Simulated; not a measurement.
Question: These are the eigenvalues of the occupied orbitals of an atom or ion with whole-number occupations (eV). Method: Dirac Kohn-Sham, LDA (Slater exchange, Perdew-Wang correlation), spin-unpolarised, spherical densities, point nucleus; computed with a radial shooting solver on a logarithmic mesh with Libxc functionals.

| orbital | eigenvalue |
|---|---|
| 1s1/2 | -174389.2 |
| 2s1/2 | -34827.10 |
| 2p1/2 | -33708.67 |
| 2p3/2 | -24851.30 |
| 3s1/2 | -9237.102 |
| 3p1/2 | -8738.507 |
| 3p3/2 | -6613.875 |
| 3d3/2 | -5894.993 |
| 3d5/2 | -5516.994 |
| 4s1/2 | -2589.949 |
| 4p1/2 | -2357.471 |
| 4p3/2 | -1760.977 |
| 4d3/2 | -1415.689 |
| 4d5/2 | -1316.179 |
| 4f5/2 | -861.5438 |
| 4f7/2 | -832.7259 |
| 5s1/2 | -657.1174 |
| 5p1/2 | -557.1873 |
| 5p3/2 | -390.9296 |
| 5d3/2 | -250.2917 |
| 5d5/2 | -226.4434 |
| 6s1/2 | -124.4369 |
| 6p1/2 | -91.1390 |
| 5f5/2 | -64.2708 |
| 6p3/2 | -60.1669 |
| 5f7/2 | -59.7688 |
| 6d3/2 | -24.6986 |
| 7s1/2 | -24.2496 |
| 6d5/2 | -22.4139 |

Which element is it, and in what charge state? The configuration may be excited. Open shells, if any, are shared by 2j + 1.

Answer: Z = 108, hassium, charge +2: Hs2+ in [Rn] 5f14 6d5 7s1. The list shows which subshells hold electrons but not how many an open one holds; the 1s level, -6408.7 hartree, gives Z - s = 113.2 by -(Z - s)^2/2, which with screening and relativity narrows Z to a few neighbours, and the depths of the outer levels then fix element, charge and occupations together.

Time and hardware: the calculation behind this took 0.42 s of wall time on one thread (processor not recorded).
